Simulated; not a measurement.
Basis-set series for CH$_{5}$BGeO, SMILES `B1[CH2][GeH2][O]1`. Charge 0, multiplicity 1. All single points use the PBE0-D4/def2-TZVP geometry.

```json
{"functional": "PBE0-D4", "basis": "def2-SVP", "functions": "99", "energy (Eh)": "-2217.44081", "HOMO (eV)": "-7.88", "LUMO (eV)": "-0.14"}
{"functional": "PBE0-D4", "basis": "def2-TZVPP", "functions": "211", "energy (Eh)": "-2217.86502", "HOMO (eV)": "-7.92", "LUMO (eV)": "-0.31"}
{"functional": "ωB97M-V", "basis": "def2-SVP", "functions": "99", "energy (Eh)": "-2217.68431", "HOMO (eV)": "-10.07", "LUMO (eV)": "1.74"}
{"functional": "ωB97M-V", "basis": "def2-TZVPP", "functions": "211", "energy (Eh)": "-2218.11383", "HOMO (eV)": "-10.13", "LUMO (eV)": "1.47"}
```

Question: Give the rows for def2-QZVPP. (An estimate is asked.)

Answer: the program gave:
```csv
functional,basis,functions,energy (Eh),HOMO (eV),LUMO (eV)
PBE0-D4,def2-QZVPP,410,-2217.91823,-7.93,-0.50
ωB97M-V,def2-QZVPP,410,-2218.16528,-10.14,1.03
```

Positive LUMOs are unbound and depend on the basis. Scalar relativity is left out up to krypton.

Wall times of runs on this molecule (9 atoms): PBE0-D4/def2-SVP single point, 1.8 s; PBE0-D4/def2-QZVPP single point, 13 s; wB97M-V/def2-TZVPP single point, 17 s; PBE0-D4/def2-TZVP vibrational analysis, 2.7 min. They ran on 2 threads of Arm Neoverse V1. The hosts were shared, so the times are rough. The program was a development build.
